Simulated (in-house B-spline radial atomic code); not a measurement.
Whole-atom quantities along the 22-electron series, configuration 1s2 2s2 2p6 3s2 3p6 3d3/2(4). Breit and QED terms are first order and not part of the total energy; the density at the nucleus is averaged over the nuclear charge. Computed with a B-spline radial code for spherical atoms: Dirac-Hartree-Fock, jj configuration that fills j = l - 1/2 first, finite nuclei.

For ions that NIST doesn't list, the configuration is carried over from the isoelectronic series.

```
  ion    Z  E/Z² (Eh)  Σ<r²> (bohr²)  n(0)/Z³ (bohr⁻³)  Lamb diamagnetic shielding (ppm)  repulsion over attraction  Breit energy (eV)  vacuum polarisation (eV)
Fm78+  100    -2.7717        0.23238            10.357                           12022.8                   0.039034            1185.55                    -357.6
Md79+  101    -2.7841        0.22622             10.93                           12252.4                   0.038484            1229.16                    -381.1
No80+  102    -2.7967        0.22026            11.542                           12488.1                   0.037939            1274.17                   -406.23
Lr81+  103          ?              ?                 ?                                 ?                          ?                  ?                         ?
Rf82+  104    -2.8227        0.20891            12.829                           12978.4                   0.036866            1368.54                   -461.56
Db83+  105          ?              ?                 ?                                 ?                          ?                  ?                         ?
Sg84+  106    -2.8498        0.19825             14.37                           13498.4                   0.035809            1469.29                    -525.3
Bh85+  107          ?              ?                 ?                                 ?                          ?                  ?                         ?
Hs86+  108    -2.8781        0.18824            16.171                           14051.2                   0.034766            1576.93                   -598.72
Mt87+  109    -2.8927        0.18346            17.042                           14339.1                   0.034254            1633.36                   -638.78
Ds88+  110    -2.9077        0.17881            18.023                           14637.1                   0.033744            1691.79                   -682.02
Rg89+  111    -2.9231        0.17431            19.163                           14946.5                   0.033233            1752.36                   -728.99
Cn90+  112    -2.9389        0.16993             20.33                           15265.9                   0.032727            1815.01                   -779.13
Fl92+  114    -2.9717        0.16155             22.95                           15939.9                   0.031722            1947.16                   -891.19
Mc93+  115    -2.9888        0.15754            24.472                           16297.1                    0.03122            2016.99                   -954.18
Lv94+  116    -3.0063        0.15364            26.032                           16666.7                   0.030723            2089.33                  -1021.52
Ts95+  117    -3.0244        0.14984             27.77                           17052.1                   0.030225            2164.51                  -1094.55
Og96+  118     -3.043        0.14615            29.645                           17453.3                   0.029729            2242.62                  -1173.41
```

Fill in the row of Lr81+.

E/Z² (Eh): -2.8095; Σ<r²> (bohr²): 0.2145; n(0)/Z³ (bohr⁻³): 12.134; Lamb diamagnetic shielding (ppm): 12729.5; repulsion over attraction: 0.037401; Breit energy (eV): 1320.57; vacuum polarisation (eV): -432.83.

Fill in the row of Db83+.

E/Z² (Eh): -2.8361; Σ<r²> (bohr²): 0.2035; n(0)/Z³ (bohr⁻³): 13.573; Lamb diamagnetic shielding (ppm): 13234.6; repulsion over attraction: 0.036336; Breit energy (eV): 1418.1; vacuum polarisation (eV): -492.33.

Fill in the row of Bh85+.

E/Z² (Eh): -2.8638; Σ<r²> (bohr²): 0.19317; n(0)/Z³ (bohr⁻³): 15.224; Lamb diamagnetic shielding (ppm): 13770.3; repulsion over attraction: 0.035287; Breit energy (eV): 1522.2; vacuum polarisation (eV): -560.64.

With what power of Z does the column «vacuum polarisation (eV)» change over this range?

A fit of the logarithm of its size against log Z from Z = 100 to 118 has slope 7.17.

Run times: 18 timed runs behind this needed 0.17 to 0.33 s of wall time each (median 0.26 s), on one thread (processor not recorded).
